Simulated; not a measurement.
Reaction (cleavage of the Al–Ge bond): `[CH3][Ge]([F])([F])[AlH2]` + `N=CO` → `N=C[O][AlH2]` + `[CH3][GeH]([F])[F]`

Computed with an electronic-structure code on PBE0-D4/def2-TZVP structures; ΔE is electronic, products minus reactants. CCSD(T)/CBS is the MP2 limit (def2-TZVPP, def2-QZVPP) plus CCSD(T) − MP2 in def2-TZVPP, frozen cores. This one scheme is used for every species. Functionals use def2-TZVPP. B3LYP here is the variant with VWN-RPA as its local correlation; programs differ in this. For Ge outer-core shells are correlated without core-valence functions, which leaves a few kJ/mol of doubt a bond. Scalar relativity is left out up to krypton. Each species was taken in one conformer, which may not be the lowest.

```csv
level,ΔE (kJ/mol)
r2SCAN-D4,-96.2
B3LYP-D4,-96.1
B2PLYP,-102.5
revPBE,-76.4
BLYP,-91.2
BHLYP,-104.9
LC-ωPBE,-93.4
CCSD(T)/def2-SVP,-108.6
```

(1) What does CCSD(T)/CBS give? (An estimate is asked.)

Largest T1 diagnostic among the species: 0.015.

Results:

(1) The calculation gave: -99.6 kJ/mol. The listed levels differ from it by 3.4, 3.5, -2.9, 23.2, 8.4, -5.3, 6.2, -9.0 kJ/mol.

From PBE to PBE0 (25 % exact exchange), in def2-TZVPP and without D4, ΔE moves by −6.6 kJ/mol. In def2-TZVPP, CCSD(T) changes the Hartree–Fock value by +11.6 kJ/mol (the triples alone add +1.3 kJ/mol) and MP2 changes it by +5.6 kJ/mol.

CCSD(T)/CBS has its own doubt, a few kJ/mol and more with outer-core shells, so smaller differences from it don't rank the levels.

Wall-clock times of runs on species here (6 to 10 atoms): LC-wPBE/def2-TZVPP single point (3 runs), 0.9 to 3.2 s each on 2 to 4 threads; CCSD(T)/def2-SVP single point (4 runs), 0.55 to 10 s each on 2 to 4 threads; PBE0-D4/def2-TZVP relaxation (4 runs), 8 s to 1.9 min each on 2 to 4 threads; CCSD(T)/def2-QZVPP single point, 9.2 min on 2 threads. They ran on Arm Neoverse V1 or Arm Neoverse V2 (where recorded). Some hosts were shared, and the program was a development build.
